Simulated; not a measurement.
Reactions of CH$_{9}$AlBNSi (`BN([SiH3])[CH2][AlH2]`).

Isolated molecules relaxed with PBE0-D4/def2-TZVP; ΔE leaves out vibrations. CCSD(T)/CBS is the MP2 limit (def2-TZVPP, def2-QZVPP) plus CCSD(T) − MP2 in def2-TZVPP, frozen cores. This one scheme is used for every species. Double bonds are as drawn, so ΔE can hold a change between cis and trans. Functionals use def2-TZVPP. B3LYP here is the variant with VWN-RPA as its local correlation; programs differ in this. def2 core potentials past Kr. For I outer-core shells are correlated without core-valence functions, which leaves a few kJ/mol of doubt a bond. One conformer a species, not always the lowest. Close contacts that the SMILES don't draw, and that count in the energies: H···Al 1.95 Å in `BN([SiH3])[CH2][AlH2]`.

```csv
reaction,ωB97X-V (kJ/mol),PBE-D4 (kJ/mol),B3LYP-D4 (kJ/mol),MP2/CBS(def2) (kJ/mol),CCSD(T)/CBS(def2) (kJ/mol)
`BN([SiH3])[CH2][AlH2]` + `F/C=C\S` → `F/C=C/[S][AlH2]` + `BN(C)[SiH3]`,-95,-92,-89,-103,-95
`BN([SiH3])[CH2][AlH2]` → `[BH2][AlH][N](C)[SiH3]`,87,97,90,93,88
`BN([SiH3])[CH2][AlH2]` → `C[SiH2]B[NH][AlH2]`,-77,-80,-78,-74,-76
`BN([SiH3])[CH2][AlH2]` + H₂ → `[CH3][AlH2]` + `BN[SiH3]`,-84,-72,-83,-79,-81
`BN([SiH3])[CH2][AlH2]` + `CCCI` → `[AlH2][CH2]CI` + `BN([SiH3])CC`,15,17,11,15,16
`BN([SiH3])[CH2][AlH2]` + `CI` → `[AlH2][I]` + `BN([SiH3])CC`,-160,-146,-154,-163,-157
```

Largest T1 diagnostic: 0.013, for `BN([SiH3])[CH2][AlH2]`.

Wall-clock times of runs on species here (2 to 15 atoms): PBE-D4/def2-TZVPP single point (14 runs), 0.1 to 6 s each; wB97X-V/def2-TZVPP single point (14 runs), 0.15 to 18 s each; MP2/def2-QZVPP single point (10 runs), 6 to 62 s each; CCSD(T)/def2-TZVPP single point (14 runs), 0.1 s to 24 min each. They ran on 2 to 4 threads of various Arm Neoverse processors (where recorded). Some hosts were shared, and the program was a development build.
